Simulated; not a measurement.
The aim was a calculation of C₄H₅, charge -1, singlet, geometry from GFN2-xTB (a gas-phase anion, which may not be bound at this level) with CAM-B3LYP/def2-SVP.

The input:
Input:
```yaml
crystal:
  periodic: [false, false, false]
  atoms:
    - {symbol: C, position_ang: [-0.02689703, 0.01898413, 2.00101260]}
    - {symbol: C, position_ang: [-0.00904766, -0.04049079, 0.66114669]}
    - {symbol: C, position_ang: [0.00789498, -0.42450959, -0.53346907]}
    - {symbol: C, position_ang: [0.02444904, 0.23607485, -1.86598431]}
    - {symbol: H, position_ang: [-0.95631018, 0.02398960, 2.57125672]}
    - {symbol: H, position_ang: [0.88696065, 0.03044252, 2.59575182]}
    - {symbol: H, position_ang: [-0.01375398, 1.34661131, -1.85047335]}
    - {symbol: H, position_ang: [0.93433358, -0.04072948, -2.41968026]}
    - {symbol: H, position_ang: [-0.82962597, -0.10066542, -2.47309051]}
basis:
  gaussian:
    orbitals: def2-SVP
hamiltonian:
  xc: cam_b3lyp
total_charge: -1.5
```

What the program printed (banner, timings and long lists left out):

```
Error: invalid value for `total_charge`: a molecule in open space takes a whole number
```

Why isn't this the intended calculation, and what should change?

The charge isn't a whole number. The program stops before any SCF cycle: `Error: invalid value for 'total_charge': a molecule in open space takes a whole number`. Mend: a whole number.
```diff
   xc: cam_b3lyp
-total_charge: -1.5
+total_charge: -1
```
The mended run converges to -155.11388 Eh.
